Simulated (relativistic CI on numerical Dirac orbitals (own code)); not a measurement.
## Sensitivity of the levels of Am22+ to α

These numbers are calculated, not measured: Dirac-Coulomb-Breit CI, orbitals from a KLI potential per configuration, derivatives by finite differences, unscaled Slater integrals, QED left out (own radial code, finite nucleus).

CI space (outside the closed core [Kr] 4d10 4f14): 5s2.5p6.5d5, 5s2.5p6.5d4.5f, 5s2.5p6.5d4.6s, 5s2.5p4.5d7, 5s.5p6.5d6, 5s2.5p6.5d3.6s2, 5p6.5d7, 5p6.5d5.6s2. Levels of other configurations are missing.

With x = (α/α₀)² − 1 an excitation energy changes as ω = ω₀ + qx; K = 2q/ω₀ is the relative enhancement. Terms are leading LS components, so labels can repeat.

Lowest level 5s2.5p6.5d5 4P_5/2.

| Level | ω₀ (cm⁻¹) | q (cm⁻¹) |
| --- | --- | --- |
| 5s2.5p6.5d5 6S_5/2 | 76811 | 97150 |
| 5s2.5p6.5d5 4G_7/2 | 102178 | 95300 |
| 5s2.5p6.5d5 4D_3/2 | 102816 | 96490 |
| 5s2.5p6.5d5 2H_11/2 | 109045 | 95250 |
| 5s2.5p6.5d5 4G_9/2 | 116415 | 97920 |
| 5s2.5p6.5d5 4D_5/2 | 120446 | 101300 |
| 5s2.5p6.5d5 4P_1/2 | 123919 | 106500 |
| 5s2.5p6.5d5 2F_7/2 | 130775 | 97500 |
| 5s2.5p6.5d5 2D_3/2 | 156994 | 109700 |
| 5s2.5p6.5d5 6S_5/2 | 176231 | 190200 |
| 5s2.5p6.5d5 4D_7/2 | 193522 | 195800 |
| 5s2.5p6.5d5 2I_11/2 | 199045 | 194500 |
| 5s2.5p6.5d5 4G_9/2 | 201001 | 194200 |
| 5s2.5p6.5d5 4D_1/2 | 203983 | 198300 |
| 5s2.5p6.5d5 4P_3/2 | 207045 | 198200 |
| 5s2.5p6.5d5 2F_5/2 | 211630 | 195800 |
| 5s2.5p6.5d5 2I_13/2 | 212339 | 194800 |
| 5s2.5p6.5d5 2H_9/2 | 224190 | 196700 |
| 5s2.5p6.5d5 2G_7/2 | 228885 | 195900 |
| 5s2.5p6.5d5 4F_5/2 | 228896 | 196500 |
| 5s2.5p6.5d5 2D_3/2 | 232605 | 192300 |
| 5s2.5p6.5d5 4P_1/2 | 241210 | 196300 |
| 5s2.5p6.5d5 2G_7/2 | 243825 | 197600 |

At this charge energies of transitions that change n are usually good to better than 1 %, and those within a shell (Δn = 0) to a few per cent. Terms inside the open d or f shell come out too wide with unscaled integrals, by 10 to 20 % near the neutral atom and by less at high charge.

Task: Which transition from the lowest level has the largest |K|?

Result: 5s2.5p6.5d5 6S_5/2 at 76811 cm⁻¹, K = 2.53.
